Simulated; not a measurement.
Reactions of `BO[SiH2]SC`.

Program: an electronic-structure code. Geometries: PBE0-D4/def2-TZVP. ΔE: electronic, gas phase. CCSD(T)/CBS adds triple-zeta CCSD(T) − MP2 to the extrapolated MP2 energy (def2 sets, frozen cores). This one scheme is used for every species, atoms too. Functionals use def2-TZVPP. Open shells (•) are unrestricted, without spin–orbit coupling. Spin–orbit coupling would lower the free atoms: a little for B, C, O, S, Si. For Br outer-core shells are correlated without core-valence functions, so the limit isn't a true one: a few kJ/mol of doubt a bond, and 10 to 20 or more in all where bonds break to atoms. Scalar relativity is left out up to krypton. One conformer a species, not always the lowest.

```
                                                         reaction  r2SCAN-D4 (eV)  B2PLYP (eV)  CCSD(T)/CBS(def2) (eV)
                      `BO[SiH2]SC` + `CCO` → `CCOC` + `BO[SiH2]S`            0.25         0.22                    0.28
                    `BO[SiH2]SC` → B• + C• + 7 H• + O• + S• + Si•           45.34        44.69                   45.17
                   `BO[SiH2]SC` → `[CH2]` (triplet) + `BO[SiH2]S`            4.16         4.27                    4.39
`BO[SiH2]SC` + `OB[SiH2][AlH2]` → `BOB[SiH2][AlH2]` + `CS[SiH2]O`            0.15         0.19                    0.22
                          `BO[SiH2]SC` + H₂S → `CS[SiH2]S` + `BO`            0.21         0.29                    0.26
                        `BO[SiH2]SC` + HBr → `BO[SiH2]Br` + CH₃SH           -0.32        -0.37                   -0.35
              `BO[SiH2]SC` + `O[SiH3]` → `CS[SiH2]O[SiH3]` + `BO`           -0.29        -0.28                   -0.29
          `BO[SiH2]SC` + `FC1(S)CO1` → `CSC1(F)CO1` + `BO[SiH2]S`           -0.15        -0.16                   -0.15
                                      `BO[SiH2]SC` → `O[SiH2]CBS`            0.24         0.34                    0.31
          `BO[SiH2]SC` + `CN[SiH3]` → `BN(C)[SiH3]` + `CS[SiH2]O`           -0.15        -0.12                   -0.16
```

Largest T1 diagnostic: 0.017, for `BOB[SiH2][AlH2]`.

Wall times of runs on species here (2 to 13 atoms): PBE0-D4/def2-TZVPP single point (21 runs), 0.25 to 6 s each; r2SCAN-D4/def2-TZVPP single point (21 runs), 0.45 to 9.5 s each; PBE0-D4/def2-TZVP relaxation (21 runs), 0.6 s to 3.6 min each; CCSD(T)/def2-TZVPP single point (21 runs), 0.3 s to 11 min each; PBE0-D4/def2-TZVP vibrational analysis (18 runs), 1.9 s to 5.2 min each. They ran on 2 to 4 threads of various AMD EPYC, Arm Neoverse and Intel Xeon processors (where recorded). Some hosts were shared, and the program was a development build.
